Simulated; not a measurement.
Molecular dynamics of C3H9BO3

The input (input.yaml):

```yaml
crystal:
  periodic: [false, false, false]
  atoms:
    - { symbol: C, position_ang: [1.118567, -1.065845, 2.138914] }
    - { symbol: B, position_ang: [1.765885, -0.414877, 0.889974] }
    - { symbol: C, position_ang: [0.902932, 0.233046, -0.387197] }
    - { symbol: O, position_ang: [-0.433965, -0.289792, -0.495708] }
    - { symbol: C, position_ang: [-1.352307, 0.38006, -1.428118] }
    - { symbol: O, position_ang: [-1.496681, 1.805067, -1.088478] }
    - { symbol: O, position_ang: [-2.726198, -0.224545, -1.235502] }
    - { symbol: H, position_ang: [1.197063, -0.175905, 2.872526] }
    - { symbol: H, position_ang: [1.71396, -1.838297, 2.601545] }
    - { symbol: H, position_ang: [0.079716, -1.323152, 2.040788] }
    - { symbol: H, position_ang: [2.990573, -0.344926, 0.768169] }
    - { symbol: H, position_ang: [1.024005, 1.335069, -0.13504] }
    - { symbol: H, position_ang: [1.299011, 0.164532, -1.444608] }
    - { symbol: H, position_ang: [-0.979406, 0.231312, -2.375907] }
    - { symbol: H, position_ang: [-1.500314, 2.388579, -1.858067] }
    - { symbol: H, position_ang: [-2.53428, -0.846847, -0.419555] }
basis:
  gaussian: { orbitals: "6-31G" }
hamiltonian:
  xc: pbe
  dispersion: d4
md:
  timestep: 0.5
  n_steps: 100
  ensemble: nve
  temperature: 300.0
  initial_velocities: maxwell_boltzmann
  seed: 512271
scf:
  lower_state_search: "off"
```

Run as:

```bash
$ dft run input.yaml --threads 1 --pin off --max-ram 2048MiB --backend cpu --events-out ev --progress --plain --runs-dir out
```

It goes on from the last frame of an earlier run, with new velocities.

Output, in part (step lines, the closing report, with atoms numbered from 0):

```
md step     0: t =     0.00 fs  T =   300.0 K  F+E_penalty+E_count = -10058.68234400 eV  E_kin = 0.542892 eV  conserved = -10058.13945200 eV  (16 SCF iters)
[... lines left out ...]
Total energy: -10058.96453126 eV, -369.6601283127 hartree
Atom 0 at     1.010122    -1.085969     1.940876 Å, force     0.363620    -2.013977    -0.604294 eV/Å
Atom 1 at     1.648988    -0.275900     0.774246 Å, force     0.557799     1.025633     0.546831 eV/Å
Atom 2 at     0.885161     0.367087    -0.389309 Å, force    -0.735121    -0.636254    -0.387927 eV/Å
Atom 3 at    -0.509738    -0.277135    -0.324168 Å, force     1.254198     0.162086     0.065324 eV/Å
Atom 4 at    -1.340343     0.245819    -1.304843 Å, force     2.640850     0.679502    -2.337572 eV/Å
Atom 5 at    -1.273969     1.695743    -1.104637 Å, force     0.051752    -0.201314     0.185885 eV/Å
Atom 6 at    -2.613162    -0.217599    -1.221747 Å, force    -2.353318    -0.210474     1.992985 eV/Å
Atom 7 at     0.881805    -0.507235     2.857639 Å, force     0.243295     0.331590     0.409324 eV/Å
Atom 8 at     1.748544    -1.951320     2.164481 Å, force    -1.037507     0.935357     0.093303 eV/Å
Atom 9 at    -0.008451    -1.508253     1.689011 Å, force     0.856776     0.303299     0.068723 eV/Å
Atom 10 at     2.805369     0.085307     0.709641 Å, force     0.264802    -0.369524     0.446147 eV/Å
Atom 11 at     0.786194     1.494738    -0.296663 Å, force     0.097052    -0.927438    -0.168454 eV/Å
Atom 12 at     1.450018     0.121138    -1.362971 Å, force    -0.971558     0.307909     0.625935 eV/Å
Atom 13 at    -0.899657    -0.018380    -2.374659 Å, force    -1.054054     0.362530     1.462594 eV/Å
Atom 14 at    -2.027962     2.028989    -1.608309 Å, force    -0.753514     0.861334    -0.638534 eV/Å
Atom 15 at    -2.956831     0.021190    -0.255737 Å, force     0.574929    -0.610258    -1.760271 eV/Å
Dipole moment:    -0.096035     0.214344     0.001061 e Å
```

The steps, from the saved trajectory:

```json
{"time (fs)": "0.0", "T (K)": "300", "potential energy less start (eV)": "0.000", "conserved less start (meV/atom)": "0.00"}
{"time (fs)": "1.5", "T (K)": "246", "potential energy less start (eV)": "0.097", "conserved less start (meV/atom)": "0.02"}
{"time (fs)": "3.0", "T (K)": "301", "potential energy less start (eV)": "-0.004", "conserved less start (meV/atom)": "-0.13"}
{"time (fs)": "4.5", "T (K)": "309", "potential energy less start (eV)": "-0.018", "conserved less start (meV/atom)": "-0.09"}
{"time (fs)": "6.0", "T (K)": "307", "potential energy less start (eV)": "-0.011", "conserved less start (meV/atom)": "0.05"}
{"time (fs)": "7.5", "T (K)": "426", "potential energy less start (eV)": "-0.229", "conserved less start (meV/atom)": "-0.08"}
{"time (fs)": "9.0", "T (K)": "528", "potential energy less start (eV)": "-0.417", "conserved less start (meV/atom)": "-0.24"}
{"time (fs)": "10.5", "T (K)": "472", "potential energy less start (eV)": "-0.312", "conserved less start (meV/atom)": "-0.05"}
{"time (fs)": "12.0", "T (K)": "441", "potential energy less start (eV)": "-0.256", "conserved less start (meV/atom)": "-0.03"}
{"time (fs)": "13.5", "T (K)": "466", "potential energy less start (eV)": "-0.302", "conserved less start (meV/atom)": "-0.18"}
{"time (fs)": "15.0", "T (K)": "410", "potential energy less start (eV)": "-0.199", "conserved less start (meV/atom)": "-0.05"}
{"time (fs)": "16.5", "T (K)": "370", "potential energy less start (eV)": "-0.128", "conserved less start (meV/atom)": "-0.04"}
{"time (fs)": "18.0", "T (K)": "377", "potential energy less start (eV)": "-0.139", "conserved less start (meV/atom)": "-0.06"}
{"time (fs)": "19.5", "T (K)": "412", "potential energy less start (eV)": "-0.203", "conserved less start (meV/atom)": "-0.05"}
{"time (fs)": "21.0", "T (K)": "467", "potential energy less start (eV)": "-0.304", "conserved less start (meV/atom)": "-0.15"}
{"time (fs)": "22.5", "T (K)": "470", "potential energy less start (eV)": "-0.310", "conserved less start (meV/atom)": "-0.09"}
{"time (fs)": "24.0", "T (K)": "476", "potential energy less start (eV)": "-0.319", "conserved less start (meV/atom)": "-0.06"}
{"time (fs)": "25.5", "T (K)": "520", "potential energy less start (eV)": "-0.400", "conserved less start (meV/atom)": "-0.10"}
{"time (fs)": "27.0", "T (K)": "543", "potential energy less start (eV)": "-0.443", "conserved less start (meV/atom)": "-0.18"}
{"time (fs)": "28.5", "T (K)": "471", "potential energy less start (eV)": "-0.309", "conserved less start (meV/atom)": "-0.05"}
{"time (fs)": "30.0", "T (K)": "435", "potential energy less start (eV)": "-0.243", "conserved less start (meV/atom)": "0.03"}
{"time (fs)": "31.5", "T (K)": "499", "potential energy less start (eV)": "-0.363", "conserved less start (meV/atom)": "-0.20"}
{"time (fs)": "33.0", "T (K)": "451", "potential energy less start (eV)": "-0.275", "conserved less start (meV/atom)": "-0.15"}
{"time (fs)": "34.5", "T (K)": "358", "potential energy less start (eV)": "-0.104", "conserved less start (meV/atom)": "0.09"}
{"time (fs)": "36.0", "T (K)": "423", "potential energy less start (eV)": "-0.226", "conserved less start (meV/atom)": "-0.18"}
{"time (fs)": "37.5", "T (K)": "414", "potential energy less start (eV)": "-0.209", "conserved less start (meV/atom)": "-0.18"}
{"time (fs)": "39.0", "T (K)": "304", "potential energy less start (eV)": "-0.006", "conserved less start (meV/atom)": "0.04"}
{"time (fs)": "40.5", "T (K)": "304", "potential energy less start (eV)": "-0.007", "conserved less start (meV/atom)": "-0.01"}
{"time (fs)": "42.0", "T (K)": "377", "potential energy less start (eV)": "-0.142", "conserved less start (meV/atom)": "-0.16"}
{"time (fs)": "43.5", "T (K)": "374", "potential energy less start (eV)": "-0.135", "conserved less start (meV/atom)": "-0.10"}
{"time (fs)": "45.0", "T (K)": "373", "potential energy less start (eV)": "-0.131", "conserved less start (meV/atom)": "0.04"}
{"time (fs)": "46.5", "T (K)": "489", "potential energy less start (eV)": "-0.345", "conserved less start (meV/atom)": "-0.19"}
{"time (fs)": "48.0", "T (K)": "518", "potential energy less start (eV)": "-0.397", "conserved less start (meV/atom)": "-0.16"}
{"time (fs)": "49.5", "T (K)": "464", "potential energy less start (eV)": "-0.298", "conserved less start (meV/atom)": "-0.03"}
```

All steps were run. The conserved energy stayed within 0.25 meV per atom of its start (net change -0.035 meV per atom), so the integration is sound. The system heated up, since it started high on the potential surface and ran downhill. A run of 0.05 ps of so small a system gives no equilibrium averages. Limits of this set-up: no polarisation functions.

The same pairs are bonded in the first frame and the last. Pairs count as bonded within 1.25 times the sum of covalent radii (0.12 Å more for H–H).

Last frame:

```xyz
16
Properties=species:S:1:pos:R:3
C 1.010 -1.086 1.941
B 1.649 -0.276 0.774
C 0.885 0.367 -0.389
O -0.510 -0.277 -0.324
C -1.340 0.246 -1.305
O -1.274 1.696 -1.105
O -2.613 -0.218 -1.222
H 0.882 -0.507 2.858
H 1.748 -1.951 2.164
H -0.009 -1.508 1.689
H 2.805 0.085 0.710
H 0.786 1.495 -0.297
H 1.450 0.121 -1.363
H -0.900 -0.018 -2.375
H -2.028 2.029 -1.608
H -2.957 0.021 -0.256
```

Run time: 5.4 min on 1 thread of Arm Neoverse V2, with other jobs on the host, peak memory 0.13 GiB.
